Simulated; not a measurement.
Kinetic energies: the exact non-interacting value of the Kohn-Sham orbitals and orbital-free approximations, as 100 (|E| - |E exact|)/|E exact|, negative where the magnitude is too small. Species: As [Ar] 3d10 4s2 4p3; Re2+ [Xe] 4f14 5d5; Bi37+ [Kr] 4d10; Ra [Rn] 7s2; Ar [Ar]. Method: non-relativistic Kohn-Sham, exchange-only B88, spin-polarised, spherical densities, point nucleus; computed with a radial shooting solver on a logarithmic mesh with Libxc functionals. Every spin shell is full or empty, so the densities are truly spherical. Functionals are evaluated on that one density, not self-consistently.

functional	As	Re2+	Bi37+	Ra	Ar
exact (hartree)	2234.37	15784.3	19321.7	23094.3	526.800
Thomas-Fermi	-6.09	-4.75	-4.88	-4.46	-7.06
von Weizsacker	-52.25	-63.79	-63.27	-65.72	-41.58
TF + vW	+41.66	+31.46	+31.85	+29.82	+51.36
TF + vW/9	-0.78	-0.73	-0.80	-0.65	-0.57
TF + vW/5	+3.46	+2.49	+2.46	+2.39	+4.63
LC94	-0.02	-0.02	-0.10	+0.04	+0.15
APBEK	+0.06	+0.01	-0.07	+0.06	+0.28
revAPBEK	+0.29	+0.16	+0.08	+0.19	+0.61
Perdew 92	-0.77	-0.72	-0.79	-0.65	-0.55
Thakkar	-0.51	-0.79	-0.86	-0.79	-0.10
Pearson	-1.16	-0.89	-1.00	-0.79	-1.42
LKT	+22.51	+16.29	+16.54	+15.36	+29.09
PG1	+17.80	+12.70	+12.92	+11.96	+23.45
DePristo-Kress	-0.12	-0.23	-0.30	-0.19	+0.08
Ernzerhof	-0.42	-0.51	-0.55	-0.45	0.00

Cost: 5 timed runs behind this took 0.09 to 0.22 s of wall time each (median 0.14 s), on one thread (processor not recorded).
